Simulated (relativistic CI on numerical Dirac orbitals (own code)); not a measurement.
**Slater and spin-orbit integrals, Hs34+**

Computed by Dirac-Coulomb-Breit CI, orbitals from a KLI potential per configuration, model QED (radiative potential, 1s self-energy scaled to tabulated hydrogen-like ionisation energies), unscaled Slater integrals (own radial code, finite nucleus).

Slater integrals F^k, G^k are unscaled and averaged over j, outside the closed core [Kr] 4d10 4f14; ζ comes from projecting the Hamiltonian with its Breit term on Σ l·s of the shell.

- 5s2 5p6 5d6: F^2(5d,5d) = 183420, F^4(5d,5d) = 127120, ζ(5d) = 99134 cm⁻¹; <r>(5d) = 0.565, <r^2>(5d) = 0.3592 (bohr units).
- 5s2 5p6 5d5 5f: F^2(5d,5d) = 183440, F^4(5d,5d) = 127130, ζ(5d) = 99347, F^2(5d,5f) = 175270, F^4(5d,5f) = 120200, G^1(5d,5f) = 216110, G^3(5d,5f) = 139660, G^5(5d,5f) = 102530, ζ(5f) = 17760 cm⁻¹; <r>(5d) = 0.5649, <r^2>(5d) = 0.359, <r>(5f) = 0.5985, <r^2>(5f) = 0.4062 (bohr units).
- 5s2 5p5 5d7: ζ(5p) = 1.0151e+06, F^2(5d,5d) = 183500, F^4(5d,5d) = 127170, F^2(5p,5d) = 188900, G^1(5p,5d) = 231680, G^3(5p,5d) = 148410, ζ(5d) = 99508 cm⁻¹; <r>(5p) = 0.5178, <r^2>(5p) = 0.301, <r>(5d) = 0.5647, <r^2>(5d) = 0.3588 (bohr units).

Q: Give the Racah parameters of the d shell in 5s2 5p6 5d6.

A: B = F²/49 − 5F⁴/441 = 2302 cm⁻¹ and C = 35F⁴/441 = 10089 cm⁻¹.

Averages of the first 10 configurations, taken without configuration mixing, which lowers the lowest level and can move excited configurations by several eV; other configurations of the list can lie among them:

| Configuration | Parity | States | Average energy above the lowest level (eV) |
| --- | --- | --- | --- |
| 5s2 5p6 5d6 | even | 210 | 52.8 |
| 5s2 5p6 5d5 5f | odd | 3528 | 261.6 |
| 5s2 5p5 5d7 | odd | 720 | 296.2 |
| 5s2 5p4 5d8 | even | 675 | 542.2 |
| 5s2 5p6 5d5 5g | even | 4536 | 457.1 |
| 5s2 5p6 5d5 6s | even | 504 | 297.1 |
| 5s 5p6 5d7 | even | 240 | 530.9 |
| 5s2 5p6 5d4 5f 6s | odd | 5880 | 507.2 |
| 5s2 5p6 5d5 6p | odd | 1512 | 398.4 |
| 5s2 5p6 5d4 6s2 | even | 210 | 545.5 |

Time and hardware: the calculation behind this took 2.4 s (wall time) on one thread (processor not recorded).
